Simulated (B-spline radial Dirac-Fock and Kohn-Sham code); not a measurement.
## Subshell cross sections of Es⁴⁺, photon energy Ga Kα (9251.7 eV)

System: the Es⁴⁺ ion in the configuration [Rn] 5f9.

Calculated with a B-spline atomic structure program, using a relativistic central-field model (Hartree-Slater potential of the initial state, Latter tail, multipole expansion of the photon field, Dirac-Fock thresholds). The asymmetry parameter β is from the dipole term alone. Kinetic energies are from the vacuum level. Open shells are spread statistically over j, without multiplet splitting.

The last column is dσ/dΩ = σ/(4π) · [1 − (β/2) P₂(cos θ)] at θ = 0° from the beam of unpolarised light.

| subshell | electrons | binding (eV) | kinetic (eV) | σ (kb) | β | dσ/dΩ (kb/sr) |
| --- | --- | --- | --- | --- | --- | --- |
| 3s | 2 | 7045.9 | 2205.8 | 6.14 | 1.66 | 0.0838 |
| 3p1/2 | 2 | 6623.9 | 2627.8 | 9.36 | 1.44 | 0.207 |
| 3p3/2 | 4 | 5326.6 | 3925.1 | 20.8 | 1.53 | 0.386 |
| 3d3/2 | 4 | 4676.3 | 4575.4 | 20.2 | 1.27 | 0.587 |
| 3d5/2 | 6 | 4427.9 | 4823.8 | ? | ? | ? |
| 4s | 2 | 1945.8 | 7305.9 | 2.11 | 1.73 | 0.0230 |
| 4p1/2 | 2 | 1750.6 | 7501.1 | 2.84 | 1.68 | 0.0362 |
| 4p3/2 | 4 | 1397.1 | 7854.6 | 5.60 | 1.73 | 0.0603 |
| 4d3/2 | 4 | 1090.2 | 8161.5 | 4.32 | 1.43 | 0.0978 |
| 4d5/2 | 6 | 1027.1 | 8224.6 | 5.49 | 1.30 | 0.153 |
| 4f5/2 | 6 | 621.3 | 8630.4 | 1.08 | 0.92 | 0.0464 |
| 4f7/2 | 8 | 604.4 | 8647.3 | 1.29 | 0.88 | 0.0578 |
| 5s | 2 | 495.5 | 8756.2 | 0.611 | 1.74 | 0.00631 |
| 5p1/2 | 2 | 413.7 | 8838.0 | 0.759 | 1.71 | 0.00889 |
| 5p3/2 | 4 | 324.4 | 8927.3 | 1.43 | 1.76 | 0.0136 |
| 5d3/2 | 4 | 202.2 | 9049.5 | 0.921 | 1.45 | 0.0201 |
| 5d5/2 | 6 | 188.7 | 9063.0 | 1.15 | 1.30 | 0.0324 |
| 5f5/2 | 3.86 | 56.95 | 9194.7 | 0.0974 | 0.91 | 0.00421 |
| 5f7/2 | 5.14 | 54.93 | 9196.8 | 0.114 | 0.86 | 0.00516 |
| 6s | 2 | 112.6 | 9139.1 | 0.134 | 1.74 | 0.00136 |
| 6p1/2 | 2 | 84.90 | 9166.8 | 0.145 | 1.71 | 0.00167 |
| 6p3/2 | 4 | 68.29 | 9183.4 | 0.251 | 1.77 | 0.00233 |

Problem. What are σ and β for 3d5/2?

Solution. σ = 25.6 kb, the largest of all subshells and 23 % of the total, and β = 1.25, which gives dσ/dΩ = 0.762 kb/sr.
